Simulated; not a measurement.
The numbers below are computed, except where a source is named.
All-electron atom: Co+ in [Ne] 3s2 3p5 3d8 4s1 (not the ground configuration). Level of theory: scalar-relativistic Kohn-Sham, PW91, spin-unpolarised, spherical densities, finite nucleus; Fermi nuclear charge, rms radius 3.7875 fm (a radial shooting solver on a logarithmic mesh with Libxc functionals).

Unscreened Slater integrals over Kohn-Sham orbitals (eV). Empty in this configuration: 4p.

integral     value
F0(4s,4s)   9.4445
F0(4s,3d)   11.929
G2(4s,3d)   1.4847
F0(4s,3p)   12.216
G1(4s,3p)  0.70812
F0(4s,3s)   12.264
G0(4s,3s)  0.50584
F0(4s,4p)   8.1760
G1(4s,4p)   5.1839
F0(3d,3d)   24.744
F2(3d,3d)   11.236
F4(3d,3d)   6.9513
F0(3d,3p)   27.146
F2(3d,3p)   12.661
G1(3d,3p)   15.681
G3(3d,3p)   9.4619
F0(3d,3s)   27.737
G2(3d,3s)   11.857
F0(3d,4p)   9.5375
F2(3d,4p)   1.9504
G1(3d,4p)  0.87849
G3(3d,4p)  0.69929
F0(3p,3p)   30.239
F2(3p,3p)   15.099
F0(3p,3s)   30.953
G1(3p,3s)   20.490
F0(3p,4p)   9.6917
F2(3p,4p)   1.4909
G0(3p,4p)  0.35138
G2(3p,4p)  0.39705
F0(3s,3s)   31.733
F0(3s,4p)   9.7181
G1(3s,4p)  0.40152
F0(4p,4p)   7.3389
F2(4p,4p)   3.8085

Derived for the open shells (J is the average intra-shell exchange parameter used in DFT+U). 3p: J = F2/5 = 3.020 eV. 3d: Racah B = F2/49 - 5 F4/441 = 0.1505 eV, C = 35 F4/441 = 0.5517 eV, C/B = 3.67, F4/F2 = 0.619, J = (F2 + F4)/14 = 1.299 eV.

The calculation behind this needed 0.12 s on one thread of Intel Xeon Platinum 8375C. The host was shared with other jobs.
